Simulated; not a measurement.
All-electron atom: U70+ in [Ar] 3d4.

Calculated with a radial shooting solver on a logarithmic mesh with Libxc functionals: non-relativistic Kohn-Sham, PBEsol, spin-polarised, spherical densities, point nucleus; open shells are filled with parallel spins first (spin-orbit coupling, left out, can overturn this in heavy ions); relativity is left out, which matters for an element this heavy.

Energy parts (hartree):
part                       energy
total                 -20371.1203
kinetic                20369.7978
electron-nucleus      -42838.2976
Hartree                 2327.4990
exchange-correlation    -230.1195

Orbitals (lengths in bohr, moments of r in powers of bohr):
| orbital | occ. | eigenvalue (hartree) | <r> |
|---|---|---|---|
| 1s up | 1 | -3886.266 | 0.01644 |
| 1s down | 1 | -3886.240 | 0.01644 |
| 2s up | 1 | -830.3522 | 0.06836 |
| 2s down | 1 | -829.1803 | 0.06831 |
| 2p up | 3 | -811.1430 | 0.05763 |
| 2p down | 3 | -810.2938 | 0.05758 |
| 3s up | 1 | -329.8992 | 0.1626 |
| 3s down | 1 | -328.9622 | 0.1629 |
| 3p up | 3 | -321.7956 | 0.1533 |
| 3p down | 3 | -320.7462 | 0.1536 |
| 3d up | 4 | -308.2262 | 0.1316 |
| 3d down | 0 | -306.7999 | 0.1319 |
| 4s up | 0 | -175.4756 | 0.3017 |
| 4s down | 0 | -175.1537 | 0.3022 |
| 4p up | 0 | -171.8111 | 0.2944 |
| 4p down | 0 | -171.4581 | 0.2949 |

The highest occupied level is 3d up at -8387.3 eV. The spin density at the nucleus is -20.35 e/bohr^3 (1s -5.23, 2s -55.51, 3s 40.39).

Run on one thread of a shared host, so times are rough (Intel(R) Xeon(R) Platinum 8488C): 0.1 s of CPU time, 0.11 s wall, 13 iterations on 2476 mesh points.
